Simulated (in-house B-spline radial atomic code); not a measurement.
Rn. Computed with a B-spline radial atomic code. Model: non-relativistic spherical atom: semilocal Troullier-Martins pseudo-atom, one channel per l, against all electrons, high spin, G0W0 and RPA with empty states to l = 8, local potential for every l without a channel, a model core (radius 0 = none) keeps its share of the functional.

The core holds an angular momentum without a channel of its own, so the local potential lets valence electrons into it.

Without relativity these are model numbers for so heavy an element.

What the tables leave out is listed at the end.

The pseudopotential gives back the lowest level of each angular momentum of its own functional in the configuration it was made in; a second state of the same l is only approximately right. Exact exchange, RPA and GW see the smooth pseudo-orbitals and miss the exchange with the core, for which the functional's share stands in. The column with an uncorrelated core keeps all orbitals and exact exchange, and so separates missing core correlation from pseudisation. Only the three outermost levels and the lowest empty one were computed. RPA here is direct RPA, with no exchange kernel, and its energies carry an (l + 1/2)⁻⁴ tail. A hybrid on a potential with a model core restores only its own semilocal share of the core's exchange.

Command:
```bash
python run_psgw.py task.json out
```
Settings (lengths in bohr, energies in hartree):
```
Z                      86
electrons              86
configuration          [Xe] 4f14 5d10 6s2 6p6
generated_in           [Xe] 4f14 5d10 6s2 6p6
functional             lda,vwn
core_shells            13
radius_factor          0.9
core_correction        False
```

Time taken, with all properties: 42 s on 1 thread of Arm Neoverse N1, on a shared host.

Given: made with LDA VWN5; model core radius 0 bohr; local radius 1.694 bohr; mean-field start Hartree-Fock.

Valence shells of the generating configuration: 6s, 6p.

Channel: s 1.657, p 1.906 (radii in bohr).

Computed: largest level miss in the spin-unpolarised generating configuration 0 eV; valence RPA correlation energy all-electron orbitals -0.24009 hartree; valence RPA correlation energy pseudo -0.56069 hartree; pseudo-atom RPA polarisability 26.163 bohr³.

```tsv
level	occupied	mean-field all-electron (eV)	mean-field pseudo minus all (eV)	G0W0 all-electron (eV)	G0W0 uncorrelated core minus all (eV)	G0W0 pseudo minus all (eV)	exchange self-energy all-electron (eV)	exchange self-energy pseudo (eV)
6p	1	-11.647	-0.034	-12.317	0.31	-0.612	-17.347	-14.343
```

**Question.** What is the all-electron RPA polarisability, core included?

**Answer.** 21.852 bohr³.

Among the listed levels the largest G0W0 shift of the pseudo-atom is -0.61 eV, for 6p on the Hartree-Fock start, while leaving the core uncorrelated moves that level by +0.31 eV. So pseudisation and the lost core exchange, not the missing core correlation, make the error. Not in the tables (levels of low weight, unsolved or above zero; the highest and the empty levels are kept at any weight): the LDA start was refused, since an empty level lay at or below an occupied one; the PBE0 start was refused, since an empty level lay at or below an occupied one; on Hartree-Fock the G0W0 levels 6s (pseudo minus all -2.10 eV, weights 0.51 and 0.85).
